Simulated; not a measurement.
Results at the PBE0-D4/def2-TZVP geometry: LUMO energy (PBE/def2-TZVPP) -1.18 eV; HOMO–LUMO gap (B3LYP/def2-TZVPP) 6.15 eV; size of the dipole moment (B3LYP/def2-TZVPP) 0.66 D.

(1) Which molecule gave them?
A. `C1[CH2][SnH2][SiH2]1`
B. `[SnH3][CH]1C[SiH2]1`
C. `OC1CC1`
D. `C=C[SiH2][SnH3]`

## Answers

(1) A. The others give `C=C[SiH2][SnH3]`: -1.72, 6.25, 1.10; `OC1CC1`: 0.41, 8.22, 1.49; `[SnH3][CH]1C[SiH2]1`: -0.87, 6.36, 0.82.

B3LYP here is the variant with VWN-RPA as its local correlation; programs differ in this.

Wall-clock time of a run on species here: PBE0-D4/def2-TZVP vibrational analysis, 50 s. It ran on 4 threads of Intel Xeon Platinum 8488C. Shared host; development build.
